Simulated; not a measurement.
The numbers below are computed, except where a source is named.
The astatine anion At-, [Rn], held by a Watson sphere: a shell of charge +1.16 at radius R that stands for the Madelung well of a crystal (potential energy -1.16/R inside, -1.16/r outside, in hartree with lengths in bohr). Level of theory: scalar-relativistic Kohn-Sham, PBE, spin-polarised, spherical densities, finite nucleus; Fermi nuclear charge, rms radius of each element as measured or else 0.836 A^(1/3) + 0.57 fm (a radial shooting solver on a logarithmic mesh with Libxc functionals). Response by self-consistent Sternheimer equations with the Hartree and adiabatic LDA kernel, the relativistic mass of each level held fixed and spin-orbit coupling left out. The sphere does not respond.

\begin{tabular}{lrrrrrrr}
R (bohr) & e(5d) (eV) & e(6s) (eV) & e(6p) (eV) & <r> 6p (bohr) & sum of <r^2> (bohr^2) & X-ray form factor at sin(theta)/lambda = 0.2 1/angstrom & alpha (bohr^3) \\ \hline
3.67 & -39.275 & -19.433 & -7.338 & 2.736 & 88.67 & 71.474 & 54.08 \\
3.73 & -39.216 & -19.361 & -7.270 & 2.741 & 88.92 & 71.473 & 54.89 \\
3.79 & -39.157 & -19.290 & -7.202 & 2.747 & 89.15 & 71.473 & 55.71 \\
4.07 & -38.888 & -18.971 & -6.892 & 2.769 & 90.18 & 71.471 & 59.48 \\
4.94 & -38.100 & -18.095 & -6.009 & 2.819 & 92.59 & 71.474 & 70.47 \\
5.64 & -37.537 & -17.503 & -5.404 & 2.842 & 93.85 & 71.478 & 78.05 \\
5.71 & -37.485 & -17.449 & -5.348 & 2.844 & 93.95 & 71.478 & 78.73 \\
5.72 & -37.477 & -17.441 & -5.340 & 2.844 & 93.97 & 71.478 & 78.83 \\
\end{tabular}

Cost: 8 timed runs behind this needed 0.49 to 0.5 s of wall time each (median 0.5 s), on one thread (processor not recorded).
